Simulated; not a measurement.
Vertical ionisation energy (eV) of eight boron compounds: PBE beside PBE0, computed with an electronic-structure code for isolated molecules in the bases named; differences from unrounded values. The eight are the first of their class met in an unordered collection, after screening for sound electronic states; none was chosen by its value. Functionals give these values as differences of separate SCF runs (ΔSCF), EOM-CCSD as a root; each molecule has one DFT geometry for both levels.

```json
[
 {"molecule": "B(H)(Me)2(SH2) (C2H9BS), SMILES CBC.S (of its parts, which are bonded in the computed structure), neutral, multiplicity 1", "basis": "def2-SVPD", "PBE0": "9.99", "PBE": "…", "difference": "…"},
 {"molecule": "B(F)(vinyl)(NH2) (C₂H₅BFN), SMILES NB(C=C)F", "basis": "def2-SVPD", "PBE0": "9.92", "PBE": "…", "difference": "…"},
 {"molecule": "C2H5BBrN, SMILES C=CB(N)Br", "basis": "def2-SVPD", "PBE0": "9.80", "PBE": "9.44", "difference": "-0.36"},
 {"molecule": "B(AsH2)(Me)2 (C2H8AsB), SMILES CB(C)[AsH2]", "basis": "def2-SVPD", "PBE0": "8.98", "PBE": "8.85", "difference": "-0.13"},
 {"molecule": "BClBr2, SMILES ClB(Br)Br", "basis": "def2-SVPD", "PBE0": "10.60", "PBE": "10.13", "difference": "-0.47"},
 {"molecule": "B(Et)(OH)2 (C₂H₇BO₂), SMILES CCB(O)O", "basis": "def2-SVPD", "PBE0": "10.93", "PBE": "10.47", "difference": "-0.46"},
 {"molecule": "B(Cl)2(NCO) (CBCl2NO), SMILES O=C=NB(Cl)Cl", "basis": "def2-SVPD", "PBE0": "11.14", "PBE": "10.58", "difference": "-0.56"},
 {"molecule": "B(Cl)(OMe)(SeH) (CH₄BClOSe), SMILES COB(Cl)[SeH]", "basis": "def2-SVPD", "PBE0": "9.67", "PBE": "…", "difference": "…"}
]
```

Question: Some entries are withheld; supply them. (Estimate from the structure and the level; the computed values follow.)

Answer: 
- B(Cl)(OMe)(SeH) (CH₄BClOSe), SMILES COB(Cl)[SeH], PBE: 9.51
- B(Cl)(OMe)(SeH) (CH₄BClOSe), SMILES COB(Cl)[SeH], difference: -0.16
- B(H)(Me)2(SH2) (C2H9BS), SMILES CBC.S (of its parts, which are bonded in the computed structure), neutral, multiplicity 1, PBE: 9.66
- B(H)(Me)2(SH2) (C2H9BS), SMILES CBC.S (of its parts, which are bonded in the computed structure), neutral, multiplicity 1, difference: -0.33
- B(F)(vinyl)(NH2) (C₂H₅BFN), SMILES NB(C=C)F, PBE: 9.74
- B(F)(vinyl)(NH2) (C₂H₅BFN), SMILES NB(C=C)F, difference: -0.19

PBE lies below PBE0 in 8 and above it in 0 of the eight; the mean signed difference is -0.33 and the largest -0.56 eV.
